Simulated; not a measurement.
Ideal-gas functions of `[SeH][SiH2]Br` at 400 K and 1 bar, from a frequency run at PBE0-D4/def2-TZVP.

Molar mass 189.97 g/mol, point group C1 (symmetry number 1), electronic degeneracy 1, moments of inertia 48.477, 565.675, 604.329 u Å². Harmonic wavenumbers (cm⁻¹, unscaled): 109, 177, 371, 456, 463, 646, 746, 829, 921, 2250, 2268, 2444.

Use S(trans) = R[1.5 ln M + 2.5 ln T − 1.1517]; rotational temperatures θ = 24.2544 K / I; S(rot) = R[ln(√π/σ · √(T³/θAθBθC)) + 1.5]; for each mode x = 1.438777 ν̃/T, S = R[x/(eˣ − 1) − ln(1 − e⁻ˣ)] and H = RT x/(eˣ − 1); 1 cm⁻¹ = 0.0119627 kJ/mol; R = 8.31446 J/(mol·K).

Task: By hand: the entropy, in J/(mol·K).

Result: Translation 180.4. Rotation: θ = 0.5003, 0.0429, 0.0401 K, giving 121.3. Vibration, mode by mode: 16.15, 12.21, 6.51, 5.07, 4.97, 2.95, 2.22, 1.76, 1.35, 0.02, 0.02, 0.01, in all 53.3. Electronic 0.0. Sum 355.0 J/(mol·K).

Task: By hand: H − E and G − E in kJ/mol, counted from the electronic energy.

Result: Zero-point energy ½ × 11680 × 0.0119627 = 69.9; thermal vibration 11.7; translation, rotation and pV give 4 RT = 13.3. H − E = 94.9 kJ/mol, and G − E = 94.9 − 400 × 355.0/1000 = -47.1 kJ/mol.

Vibration gives 15 % of the entropy, 16.2 J/(mol·K) of it from the mode under 150 cm⁻¹: soft modes count most, and the harmonic formula is weakest for them. The sum counts one conformer and one mirror image; others add a mixing term.

Wall times of runs on this molecule (6 atoms): PBE0-D4/def2-TZVP relaxation, 26 s; PBE0-D4/def2-TZVP vibrational analysis, 2.1 min. They ran on 2 threads of Arm Neoverse V1. The hosts were shared with other jobs. The program was a development build.
